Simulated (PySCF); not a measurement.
CH5BF2O, neutral, multiplicity 1. Atoms are numbered in the order given.

```xyz
10

B      0.6478    -0.5022     0.4616
H      1.8044    -0.8313     0.2720
F      0.4343     0.4676     1.3969
F     -0.3060    -1.4649     0.4395
C     -0.9772     0.9226    -1.1013
O      0.3209     0.3313    -1.0002
H     -1.1120     1.7015    -0.3378
H     -1.6900     0.1101    -0.9234
H     -1.1155     1.3282    -2.1123
H      1.0148     0.9924    -1.1242
```

The structure is a stationary point at PBE0-D3(BJ)/def2-SVP. The structure was generated by enumeration; whether it is a known compound was not checked.

These are HF/def2-TZVP in PySCF values and carry that method's errors.

The molecule is in vacuum.

Question: Estimate the frontier levels, gap, dipole moment and polarisability. (An estimate is asked for; the answer gives what the named calculation found.)

Answer: 
The highest occupied level is -13.02 eV. The lowest empty level is 2.98 eV and the orbital gap comes out as 16.00 eV. The dipole moment is 4.94 D and the quadrupole, principal values (traceless, Buckingham form, about the centre of nuclear charge) comes out as -6.79, 2.59, 4.20 D·Å. The mean static polarisability comes out as 31.2 bohr³ (4.63 Å³). The polarisability, principal values is 28.6, 30.5, 34.6 bohr³.
